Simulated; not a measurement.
ZrMeCl3 (CH₃Cl₃Zr). Total charge 0; singlet. Geometry PBE-D4/def2-SVP, basis def2-TZVP.

```csv
run,HOMO (eV),LUMO (eV)
A,-7.10,-3.03
B,-11.82,1.45
C,-7.25,-3.18
D,-8.37,-2.55
E,-7.39,-3.40
F,-10.03,-1.24
```

In the def2 sets Zr takes a core potential; there is no spin–orbit coupling. B3LYP takes the VWN-RPA correlation.

**Question.** The runs used B3LYP, BLYP, CAM-B3LYP, HF, LDA (SPW92), PBE. Estimate which is which.

**Answer.** A BLYP (0 % exact exchange); B HF (100 % exact exchange); C PBE (0 % exact exchange); D B3LYP (20 % exact exchange); E LDA (SPW92) (0 % exact exchange); F CAM-B3LYP (range-separated). Exact exchange lowers occupied and raises empty levels; among semilocal functionals meta-GGAs tend to open the gap a little, and such runs are hard to tell apart. The gap grows from 3.99 eV (LDA (SPW92)) to 13.27 eV (HF).

Timing: 6 timed runs behind this (inputs of 8 atoms) took 1.8 to 4.6 s of wall time each (median 3 s), on 4 threads of Arm Neoverse V1. Among them: PBE-D4/def2-TZVP single point, 3 s. The hosts were shared with other jobs. The program was a development build.
